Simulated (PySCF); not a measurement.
Input of an EPR job (settings, then geometry in Å):

```
{"job": {"kind": "epr", "basis": "pcH-1"}, "charge": 0, "multiplicity": 2}
S      2.152385     2.526358    -0.761933
C      1.871137     1.001213    -0.544899
C      1.567845    -0.224462    -0.258245
Br     2.658438    -1.677966    -0.895921
C      0.290473    -0.682179     0.449694
C     -0.737798    -0.999551    -0.552448
C     -1.582562     0.164402    -0.206494
C     -0.618855     0.452913     0.962497
H      0.576379    -1.456130     1.166598
H     -0.735272    -1.670715    -1.389051
H     -2.613462    -0.068407     0.069956
H     -1.618165     0.947408    -0.970685
H     -0.168541     1.441488     0.967560
H     -1.042679     0.245154     1.941205
```

Method used: UKS B3LYP, def2-TZVP with uncontracted s and p shells and three added tight s functions on Br, pcH-1 on C H S, non-relativistic, mean-field spin-orbit, GIAO in PySCF. One conformer (not necessarily the lowest) at the GFN2-xTB geometry, without solvent, vibrations or thermal averaging. Scalar relativity, which matters for contact couplings of copper and heavier atoms, is left out. Couplings are sensitive to structure, and on GFN2-xTB geometries they can be far from those on DFT ones.

Output of the driver script. The program numbers atoms from 0.

```
UKS, coarse grid
  cycle   1  E = -3204.45292398  |g| = 1.58e+00
  cycle   2  E = -3204.45385207  |g| = 6.01e-01
  cycle   3  E = -3204.47136531  |g| = 3.68e-01
  cycle   4  E = -3204.50983314  |g| = 1.20e-01
  cycle   5  E = -3204.51688653  |g| = 4.42e-02
  cycle   6  E = -3204.51797791  |g| = 8.07e-03
  cycle   7  E = -3204.51803138  |g| = 3.26e-03
  cycle   8  E = -3204.51804091  |g| = 2.07e-03
  cycle   9  E = -3204.51804202  |g| = 9.98e-04
UKS, final grid
  cycle   1  E = -3204.51806997  |g| = 1.66e-03
  cycle   2  E = -3204.51806592  |g| = 3.35e-03
  cycle   3  E = -3204.51807155  |g| = 2.44e-04
  cycle   4  E = -3204.51807161  |g| = 1.08e-04
  cycle   5  E = -3204.51807166  |g| = 1.20e-04
  cycle   6  E = -3204.51807168  |g| = 4.58e-05
  cycle   7  E = -3204.51807168  |g| = 2.32e-05
E = -3204.51807168 Eh   <S^2> = 0.7592 (exact 0.7500)
g shifts (ppm)      1          2          3
  rmc          -148       -148       -148
  gc             11         31         25
  oz_so       -1982       -923       1869
  total       -2118      -1040       1748
hyperfine (MHz)  atom isotope    a_iso     a_fc   dipolar eigenvalues
    0   33S       0.90       0.91    -10.56     -4.60     15.16
    1   13C       4.58       4.60     -9.56     -2.67     12.23
    2   13C      71.95      71.84     -7.41     -2.62     10.03
    3  79Br       6.95       7.75    -22.24      3.66     18.58
    4   13C     -25.55     -25.56     -1.75     -1.50      3.25
    5   13C      97.18      97.23    -77.80    -76.70    154.50
    6   13C     -32.18     -32.20     -2.72      0.38      2.34
    7   13C       3.84       3.83     -1.46     -1.18      2.64
    8    1H      74.78      74.79     -4.65     -3.47      8.12
    9    1H     -57.39     -57.41    -36.29     -0.92     37.20
   10    1H     105.26     105.26     -4.69     -3.89      8.58
   11    1H     119.43     119.43     -4.19     -3.35      7.54
   12    1H      -3.86      -3.86     -2.31     -1.91      4.22
   13    1H      -3.22      -3.22     -2.64     -2.60      5.24
```

|g| in the SCF lines is the orbital gradient. In the g block, columns 1 to 3 are the principal axes in rising order; rmc is the relativistic mass correction, gc the gauge correction and oz_so the orbital-Zeeman/spin–orbit term. a_fc is the Fermi-contact part of a_iso, the rest being spin–orbit.

(1) Is the state sound, as far as the log shows?

(2) What are the principal g values and g_iso?

(3) Which couplings shape the isotropic spectrum at natural abundance (0.05 mT or more)? Keep the log's numbering.

## Answers

(1) The SCF converged after 16 cycles in all, 9 of them on the coarse grid; no stability test was run. The unrestricted determinant has ⟨S²⟩ = 0.7592 (exact 0.7500), so spin contamination is small.

(2) Adding the total shifts to 2.002319 gives 2.00020, 2.00128, 2.00407; their mean shift is -470 ppm, so g_iso = 2.00185.

(3) atom 11 (1H, I = 1/2): 119.4 MHz = 4.26 mT in magnitude, a 1:1 doublet; atom 10 (1H, I = 1/2): 105.3 MHz = 3.76 mT in magnitude, a 1:1 doublet; atom 8 (1H, I = 1/2): 74.8 MHz = 2.67 mT in magnitude, a 1:1 doublet; atom 9 (1H, I = 1/2): -57.4 MHz = 2.05 mT in magnitude, a 1:1 doublet; atom 3 (79Br, I = 3/2): 7.0 MHz = 0.25 mT in magnitude, a 1:1:1:1 quartet; atom 12 (1H, I = 1/2): -3.9 MHz = 0.14 mT in magnitude, a 1:1 doublet; atom 13 (1H, I = 1/2): -3.2 MHz = 0.12 mT in magnitude, a 1:1 doublet. Together 256 lines to first order. Main isotope only: 79Br (natural samples also hold 49 % 81Br, magnetic too, which adds its own pattern).

The species is `S=C=C(Br)[C@@H]1[CH]CC1` [radical]. The run used 331 basis functions and 12 iterations of the response equations. 

Hardware: Arm Neoverse V2, one thread, no GPU, shared host with 32 logical CPUs at a one-minute load of 32. Cost: 5.2 min wall (with the writing of density and orbital grids), 1.4 GiB resident at most.

The values belong to the conformer `[S:1]=[C:2]=[C:3]([Br:4])[C@@H:5]1[CH:6][CH2:7][CH2:8]1`: C2–C3–C5–C6 92°.
Labels such as C1 count atoms from 1, the log's own numbers from 0.
